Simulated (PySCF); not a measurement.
This PySCF input asks for the NMR shieldings of `C=[C](C)[GaH-]1[Cl+][Ga-]([F])([F])[Cl+]1`, C₃H₆Cl₂F₂Ga₂; the geometry comes from GFN2-xTB.

```python
import basis_set_exchange as bse
import numpy as np
from pyscf import gto, dft
from pyscf.prop import nmr

atoms = """
C    -2.289217    0.962563    1.089764
C    -1.269480    0.302527    0.549111
C    -1.098380   -1.186106    0.667526
Ga    0.175710    1.304442   -0.432797
Cl    2.190509    0.973550    0.726728
Ga    2.725760   -0.546467   -0.797660
F     2.574093   -2.190982   -0.223070
F     4.278788   -0.228135   -1.528500
Cl    1.046490    0.012348   -2.155565
H    -2.381717    2.035503    0.975199
H    -3.066935    0.466806    1.655473
H    -1.229827   -1.650242   -0.314075
H    -0.084972   -1.426382    1.009506
H    -1.815886   -1.622058    1.360269
H     0.240650    2.800624   -0.893470
"""
names = dict.fromkeys(["C", "Ga", "Cl", "F", "H"], "pcSseg-1")
basis = {el: gto.basis.parse(bse.get_basis(n, elements=[el], fmt="nwchem")) for el, n in names.items()}
mol = gto.M(atom=atoms, basis=basis, charge=0, verbose=0)
mf = dft.RKS(mol, xc="PBE0")
mf.grids.level = 2
mf.grids.alignment = dft.numint.BLKSIZE   # the property module wants whole blocks of grid points
mf.conv_tol = 1e-9
mf.kernel()

calc = nmr.RKS(mf)   # GIAO
C = mf.mo_coeff
Co = C[:, mf.mo_occ > 0]
resp = mf.gen_response(singlet=True, hermi=2)
def vind(x):   # induced exchange potential for any number of trial vectors
    d = np.einsum("pi,xij,qj->xpq", C, 2 * x.reshape(-1, C.shape[1], Co.shape[1]), Co, optimize=True)
    return np.einsum("xpq,pi,qj->xij", resp(d - d.transpose(0, 2, 1)), C, Co, optimize=True).ravel()
mo1, _ = nmr.rhf.solve_mo1(calc, with_cphf=vind)
sigma = calc.kernel(mo1)
for i, s in enumerate(sigma):   # ppm
    w = np.linalg.eigvalsh((s + s.T) / 2)
    print("%2d %-2s iso %8.1f  s11 %8.1f  s22 %8.1f  s33 %8.1f" % (i, mol.atom_pure_symbol(i), w.mean(), *w))
```

**Question.** Give the expected output.

**Answer.** 
```
 0 C  iso     51.6  s11    -64.4  s22     72.1  s33    147.2
 1 C  iso     24.2  s11    -79.5  s22     -1.6  s33    153.8
 2 C  iso    158.7  s11    145.6  s22    147.9  s33    182.7
 3 Ga iso   1482.7  s11   1299.5  s22   1332.1  s33   1816.4
 4 Cl iso    883.9  s11    706.0  s22    911.7  s33   1034.1
 5 Ga iso   1577.3  s11   1437.0  s22   1572.6  s33   1722.2
 6 F  iso    349.0  s11    300.3  s22    323.2  s33    423.5
 7 F  iso    347.2  s11    296.0  s22    323.1  s33    422.4
 8 Cl iso    887.2  s11    712.5  s22    911.1  s33   1037.9
 9 H  iso     25.9  s11     21.9  s22     23.5  s33     32.5
10 H  iso     25.3  s11     21.8  s22     24.4  s33     29.5
11 H  iso     29.2  s11     24.8  s22     29.3  s33     33.5
12 H  iso     29.0  s11     23.2  s22     31.0  s33     32.9
13 H  iso     29.5  s11     25.3  s22     27.5  s33     35.8
14 H  iso     26.0  s11     19.4  s22     20.4  s33     38.1
```

These numbers come from an equivalent density-fitted implementation of the same equations, which agrees with the script to about 0.01 ppm for H and up to a few tenths of a ppm for heavy atoms, so last digits may differ.

Relativistic effects, spin–orbit coupling among them, are left out; they matter for Ga and for the light atoms bonded to it.

Size and cost of the density-fitted run: 245 basis functions, 2 min wall time on 1 thread of an Arm Neoverse N1, shared host; peak memory 1.2 GiB.
